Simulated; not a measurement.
H2GeS, SMILES `[SH][GeH]` (charge 0, multiplicity 3).

Cartesian coordinates (Å):
SMILES: [SH][GeH]
```xyz
4

S     -1.1125     0.3225     0.6325
Ge     0.8819     0.5466    -0.2836
H     -1.7077    -0.3161    -0.3925
H      1.9383    -0.5529     0.0435
```
Charge 0, spin multiplicity 3.

For this triplet the (2e,2o) active space holds a single configuration, so each active orbital is singly occupied and CASSCF equals ROHF. With 14 core orbitals frozen (Ge 3d correlated), give the CASSCF energy and the corrected energy for frozen-core fic-MRCISD+Q@CASSCF(2e,2o)/cc-pVTZ // PBE0-D3(BJ)/def2-TZVP.


| Quantity | Value |
|---|---|
| CASSCF energy | -2474.0827 Ha |
| corrected energy | -2474.4512 Ha |
| weight of the reference | 0.885 |
